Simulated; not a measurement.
`CC[Si]OC` + `C[O][Zn][OH]` → `C[O][Zn][O]C` + `CC[Si]O`  (substitution at a C–O bond)

Calculated with an electronic-structure code (gas phase, PBE0-D4/def2-TZVP geometries, no zero-point term in ΔE). CBS: MP2 limit from def2 TZ/QZ plus the TZ coupled-cluster correction, frozen cores. DFT in def2-TZVPP. B3LYP here is the variant with VWN-RPA as its local correlation; programs differ in this. Scalar relativity is left out up to krypton. One conformer a species, not always the lowest.

`CC[Si]OC`:

```xyz
13

C     0.488    0.681    1.425
C    -0.775   -0.111    1.070
Si   -1.673    0.716   -0.405
O    -0.777    0.256   -1.708
C     0.344   -0.575   -1.887
H     0.269    1.743    1.578
H     0.952    0.316    2.345
H     1.239    0.621    0.633
H    -1.470   -0.097    1.918
H    -0.533   -1.165    0.885
H     1.211    0.034   -2.152
H     0.580   -1.154   -0.990
H     0.144   -1.266   -2.710
```

`C[O][Zn][OH]`:

Cartesian coordinates in Å:
```
C -0.437 -1.284 0.754
O 0.662 -0.631 0.180
Zn 0.602 0.886 -0.717
O 0.661 2.328 -1.734
H -0.084 -2.206 1.227
H -1.200 -1.566 0.015
H -0.930 -0.685 1.532
H 0.726 3.158 -1.257
```

`C[O][Zn][O]C`:

Cartesian coordinates in Å:
```
C 2.423 -0.581 1.144
O 1.878 -0.156 -0.075
Zn 0.171 -0.211 -0.514
O -1.479 -0.335 -1.122
C -2.473 0.643 -0.992
H 3.505 -0.414 1.117
H 2.027 -0.025 2.005
H 2.261 -1.650 1.333
H -2.714 0.870 0.056
H -3.389 0.270 -1.464
H -2.210 1.587 -1.487
```

`CC[Si]O`:

Cartesian coordinates in Å:
```
C -0.652 0.335 -0.677
C -0.506 -0.361 0.667
Si 1.242 -0.673 1.384
O 2.221 -0.044 0.208
H -0.160 -0.226 -1.479
H -1.698 0.450 -0.975
H -0.218 1.340 -0.661
H -1.049 0.184 1.454
H -0.992 -1.349 0.653
H 1.811 0.343 -0.574
```

Question: Is it downhill or uphill in electronic energy at CCSD(T)/CBS, and by how much? (Estimate.)

Answer: The calculation gave: Uphill: ΔE = +9.3 kJ/mol.

Question: What do these levels give: B3LYP-D4, BHLYP, HF/def2-SVP, HF/def2-TZVPP, MP2/def2-TZVPP, SCS-MP2/def2-QZVPP? (An estimate is asked.)

Answer: Computed: B3LYP-D4 8.6, BHLYP 4.2, HF/def2-SVP -9.0, HF/def2-TZVPP 2.4, MP2/def2-TZVPP 10.4, SCS-MP2/def2-QZVPP 10.0 kJ/mol.

Largest T1 diagnostic among the species: 0.017.

At CCSD(T), def2-SVP lies −14.6 kJ/mol from the extrapolated value and def2-TZVPP −1.1 kJ/mol. The D4 term adds +4.7 kJ/mol with B3LYP and +2.7 kJ/mol with PBE0; it sums over pairs of atoms, weighted by their polarisabilities, and B3LYP, whose exchange is more repulsive, gets the larger term. In def2-TZVPP, CCSD(T) changes the Hartree–Fock value by +5.8 kJ/mol (the triples alone add +0.9 kJ/mol) and MP2 by +8.0 kJ/mol.

Wall times of runs on species here (8 to 13 atoms): PBE0-D4/def2-TZVPP single point (4 runs), 1.7 to 3.7 s each; CCSD(T)/def2-SVP single point (2 runs), 1.9 to 5.5 s each; B3LYP-D4/def2-TZVPP single point (4 runs), 2.6 to 6 s each; PBE0-D4/def2-TZVP relaxation (4 runs), 14 s to 1.7 min each; CCSD(T)/def2-TZVPP single point (2 runs), 47 s to 2.5 min each; PBE0-D4/def2-TZVP vibrational analysis (4 runs), 71 s to 3 min each. They ran on 4 threads of Arm Neoverse V1 or Arm Neoverse V2 (where recorded). Some hosts were shared, and the program was a development build.
